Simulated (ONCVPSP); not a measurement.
## ytterbium: ONCV pseudisation with PBE, scalar-relativistic reference atom.

Input for ONCVPSP 4.0.1:

```
# ATOM AND REFERENCE CONFIGURATION
# atsym  z   nc   nv     iexc    psfile
  Yb 70.00    9    4        4      upf
#
#   n    l    f
    1    0    2.00
    2    0    2.00
    2    1    6.00
    3    0    2.00
    3    1    6.00
    3    2   10.00
    4    0    2.00
    4    1    6.00
    4    2   10.00
    4    3   14.00
    5    0    2.00
    5    1    6.00
    6    0    2.00
#
# PSEUDOPOTENTIAL AND OPTIMIZATION
# lmax
    3
#
#   l,   rc,      ep,       ncon, nbas, qcut
    0    2.30    0.00    4    8    5.40
    1    2.05    0.00    4    7    7.50
    2    1.90    0.03    4    9    4.60
    3    0.75    0.00    4    8   23.10
#
# LOCAL POTENTIAL
# lloc, lpopt,  rc(5),   dvloc0
    4    5    0.65    0.00
#
# VANDERBILT-KLEINMAN-BYLANDER PROJECTORs
# l, nproj, debl
    0    3    3.60
    1    2    3.00
    2    2    3.80
    3    1    2.80
#
# MODEL CORE CHARGE
# icmod, fcfact, rcfact
    0    0.00    0.00
#
# LOG DERIVATIVE ANALYSIS
# epsh1, epsh2, depsh
   -4.00    5.00    0.02
#
# OUTPUT GRID
# rlmax, drl
    6.00    0.01
#
# TEST CONFIGURATIONS
# ncnf
    4
# nvcnf
#   n    l    f
    4
    4    3   14.00
    5    0    2.00
    5    1    6.00
    6    0    1.00
#
    4
    4    3   14.00
    5    0    2.00
    5    1    6.00
    6    0    0.00
#
    4
    4    3   13.00
    5    0    2.00
    5    1    6.00
    6    0    0.00
#
    5
    4    3   14.00
    5    0    2.00
    5    1    6.00
    6    0    1.00
    6    1    1.00
#
```

Command:

```bash
oncvpsp.x < Yb.dat > Yb.out
```

Resulting log (shortened: citation, most of the input echo, consistency checks and plot data are left out):

```
ONCVPSP  (Optimized Norm-Conservinng Vanderbilt PSeudopotential)
scalar-relativistic version 4.0.1

sratom123: lschfb convergence ERROR n,l,iter=   4   3   2
```

The run stopped because the all-electron bound-state solver failed for one shell.

The run took about 0.03 s on one core of a shared server CPU.
